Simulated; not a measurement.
Consider the formal hydrolysis of the Si–C bond: `C#C[Si](C)(C)Cl` + H₂O → `C[Si](C)(O)Cl` + `C#C`.

Isolated molecules relaxed with PBE0-D4/def2-TZVP; ΔE leaves out vibrations. CCSD(T)/CBS is the MP2 limit (def2-TZVPP, def2-QZVPP) plus CCSD(T) − MP2 in def2-TZVPP, frozen cores. This one scheme is used for every species. DFT in def2-TZVPP. B3LYP here is the variant with VWN-RPA as its local correlation; programs differ in this. Each species was taken in one conformer, which may not be the lowest.

`C#C[Si](C)(C)Cl`:

Cartesian coordinates in Å:
```
C -1.016 2.236 -1.467
C -0.762 1.298 -0.753
Si -0.336 -0.128 0.306
C 1.124 0.297 1.368
C -0.065 -1.630 -0.749
Cl -1.957 -0.481 1.538
H -1.245 3.066 -2.096
H 1.994 0.516 0.743
H 0.912 1.175 1.981
H 1.372 -0.536 2.031
H 0.774 -1.465 -1.431
H 0.158 -2.500 -0.127
H -0.954 -1.848 -1.344
```

H₂O:

Z-matrix (Å, degrees):
```
O
H 1 0.960
H 1 0.960 2 105.1
```

`C[Si](C)(O)Cl`:

Cartesian coordinates in Å:
```
C 1.301 0.908 -0.277
Si -0.164 -0.226 -0.373
C -0.818 -0.743 1.277
O -1.421 0.452 -1.183
Cl 0.459 -1.912 -1.411
H 2.124 0.432 0.261
H 1.662 1.170 -1.275
H 1.034 1.831 0.244
H -0.040 -1.230 1.868
H -1.648 -1.441 1.156
H -1.179 0.128 1.830
H -1.310 0.631 -2.118
```

`C#C`:

Cartesian coordinates in Å:
```
C 0.480 -0.299 0.197
C -0.480 0.299 -0.197
H 1.334 -0.830 0.546
H -1.334 0.830 -0.546
```

Q: Is it downhill or uphill in electronic energy at CCSD(T)/CBS, and by how much? (Estimate.)

A: the program gave: Downhill: ΔE = -15.2 kcal/mol.

Q: What do these levels give: B3LYP-D4, B2PLYP, r2SCAN, SCS-MP2/def2-TZVPP, CCSD/def2-TZVPP, HF/def2-QZVPP? (Estimate.)

A: the program gave: B3LYP-D4 -16.0, B2PLYP -16.5, r2SCAN -16.4, SCS-MP2/def2-TZVPP -15.3, CCSD/def2-TZVPP -16.2, HF/def2-QZVPP -19.2 kcal/mol.

Largest T1 diagnostic among the species: 0.013.

The D4 term adds +1.1 kcal/mol with B3LYP and +0.7 kcal/mol with PBE0; it sums over pairs of atoms, weighted by their polarisabilities, and B3LYP, whose exchange is more repulsive, gets the larger term. In def2-TZVPP, CCSD(T) changes the Hartree–Fock value by +3.6 kcal/mol (the triples alone add +0.7 kcal/mol) and MP2 changes it by +4.5 kcal/mol.

Wall times of runs on species here (3 to 13 atoms): PBE0-D4/def2-TZVPP single point (4 runs), 0.2 to 3.4 s each on 2 to 4 threads, plus one NVIDIA H100 GPU for one of the runs; CCSD(T)/def2-TZVPP single point (4 runs), 0.3 s to 3 min each on 2 to 4 threads, plus one NVIDIA H100 GPU for one of the runs; PBE0-D4/def2-TZVP vibrational analysis (3 runs), 0.8 s to 2.6 min each on 2 to 4 threads; MP2/def2-QZVPP single point (2 runs), 3.7 to 20 s each on 2 to 4 threads, plus one NVIDIA H100 GPU for one of the runs. They ran on AMD EPYC 7R13 or Arm Neoverse V2 (where recorded). Some hosts and some GPUs were shared with other jobs. The program was a development build.
